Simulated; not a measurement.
Reactions of `[SiH3]N[SiH2]O[SiH3]`.

Gas-phase electronic energies from the program, PBE0-D4/def2-TZVP geometries. CCSD(T)/CBS is the MP2 limit (def2-TZVPP, def2-QZVPP) plus CCSD(T) − MP2 in def2-TZVPP, frozen cores. This one scheme is used for every species. DFT in def2-TZVPP. Open shells (•) are unrestricted, without spin–orbit coupling. def2 core potentials past Kr. For In, Se outer-core shells are correlated without core-valence functions, which leaves a few kJ/mol of doubt a bond. Scalar relativity is left out up to krypton. One conformer a species, not always the lowest.

```tsv
reaction	CCSD(T)/CBS(def2) (kJ/mol)
`[SiH3]N[SiH2]O[SiH3]` + BH₃ → `B[SiH2]N[SiH3]` + `O[SiH3]`	150
`[SiH3]N[SiH2]O[SiH3]` + `C=N` → `C=N[SiH2]O[SiH3]` + `N[SiH3]`	?
`[SiH3]N[SiH2]O[SiH3]` → `O[SiH2]N[SiH3]` + `[SiH2]`	?
`[SiH3]N[SiH2]O[SiH3]` + `C=[N][InH2]` → `C=N[SiH2]N[SiH3]` + `[SiH3][O][InH2]`	12
`[SiH3]N[SiH2]O[SiH3]` + `N=C(N)[SeH]` → `N=C(N)[Se][SiH3]` + `N[SiH2]O[SiH3]`	?
`[SiH3]N[SiH2]O[SiH3]` + `[SiH3]S[SiH2]S` → `[SiH3]S[SiH2]S[SiH3]` + `N[SiH2]O[SiH3]`	-15
`[SiH3]N[SiH2]O[SiH3]` → `N[SiH](O)[SiH2][SiH3]`	158
`[SiH3]N[SiH2]O[SiH3]` → `[NH][SiH3]`• + `[SiH2]O[SiH3]`•	513
`[SiH3]N[SiH2]O[SiH3]` + `N[SiH](N)O[SiH3]` → `[SiH3]O[SiH2]O[SiH3]` + `N[SiH](N)N[SiH3]`	5
`[SiH3]N[SiH2]O[SiH3]` + `B[Si](O)(F)Cl` → `B[Si](F)(Cl)O[SiH3]` + `O[SiH2]N[SiH3]`	2
```

Q: Fill in the missing values. (Best estimate.)

A: Computed: `[SiH3]N[SiH2]O[SiH3]` + `C=N` → `C=N[SiH2]O[SiH3]` + `N[SiH3]`: +28.7 kJ/mol; `[SiH3]N[SiH2]O[SiH3]` → `O[SiH2]N[SiH3]` + `[SiH2]`: +341.4 kJ/mol; `[SiH3]N[SiH2]O[SiH3]` + `N=C(N)[SeH]` → `N=C(N)[Se][SiH3]` + `N[SiH2]O[SiH3]`: -7.9 kJ/mol.

Largest T1 diagnostic: 0.015, for `[SiH3][O][InH2]`.

Wall-clock times of runs on species here (3 to 14 atoms): PBE0-D4/def2-TZVPP single point (25 runs), 0.25 to 14 s each on 2 to 4 threads, plus one NVIDIA H100 GPU for 4 of the runs; PBE0-D4/def2-TZVP vibrational analysis (16 runs), 0.9 s to 4.2 min each on 2 to 4 threads. They ran on various AMD EPYC, Arm Neoverse and Intel Xeon processors (where recorded). Some hosts and some GPUs were shared, so the times are rough. The program was a development build.
